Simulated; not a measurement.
All-electron atom: Fr11+ in [Kr] 4d10 4f14 5s1 5p6 5d9 (not the ground configuration). Calculated with a radial shooting solver on a logarithmic mesh with Libxc functionals: scalar-relativistic Kohn-Sham, r2SCAN, spin-polarised, spherical densities, finite nucleus; open shells are filled with parallel spins first (spin-orbit coupling, left out, can overturn this in heavy ions); meta-GGA in the generalised Kohn-Sham scheme; Fermi nuclear charge, rms radius 5.6951 fm.

Normalised radial functions P(r) = r R(r), r in bohr:

```
   r/bohr * 5p up, o 5d down (the largest magnitude, 1.33, reaches the edge; | marks zero, & curves that meet)
 0.001717                             &
 0.001967                             &
 0.002254                             &
 0.002582                             &
 0.002958                             &
 0.003389                             o*
 0.003883                             o*
 0.004449                             o*
 0.005097                             o*
 0.005839                             o*
  0.00669                             o *
 0.007665                             o *
 0.008781                             o *
  0.01006                             o  *
  0.01153                             o   *
  0.01321                             o   *
  0.01513                             o    *
  0.01733                             |o    *
  0.01986                             |o    *
  0.02275                             |o     *
  0.02607                             | o    *
  0.02986                             | o     *
  0.03421                             |  o    *
   0.0392                             |   o  *
  0.04527                             |    o*
  0.05186                             |   * o
  0.05942                             | *    o
  0.06808                            *|       o
  0.07799                         *   |        o
  0.08936                      *      |        o
   0.1024                   *         |        o
   0.1173                  *          |       o
   0.1344                   *         |     o
    0.154                      *      |  o
   0.1764                           *o|
   0.2021                       o     |   *
   0.2315                   o         |         *
   0.2652                 o           |             *
   0.3039                o            |              *
   0.3482                 o           |            *
   0.3989                      o      |     *
    0.457                          * o|
   0.5236                 *           |     o
   0.5998         *                   |             o
   0.6872   *                         |                   o
   0.7873  *                          |                      o
    0.902    *                        |                       o
    1.033         *                   |                      o
    1.184              *              |                  o
    1.356                    *        |             o
    1.554                        *    |        o
     1.78                           * |     o
     2.04                            *|  o
    2.337                             *o
    2.677                             &
    3.068                             &
```

5p up: eigenvalue -312.44 eV, 3 radial nodes at r = 0.0642, 0.184, 0.441 bohr, <r> = 0.825 bohr, 90 % of the charge inside 1.17 bohr. 5d down: eigenvalue -216.80 eV, 2 radial nodes at r = 0.168, 0.467 bohr, <r> = 0.961 bohr, 90 % of the charge inside 1.38 bohr.

Run time: the calculation behind this took 0.24 s of wall time on one thread (processor not recorded).
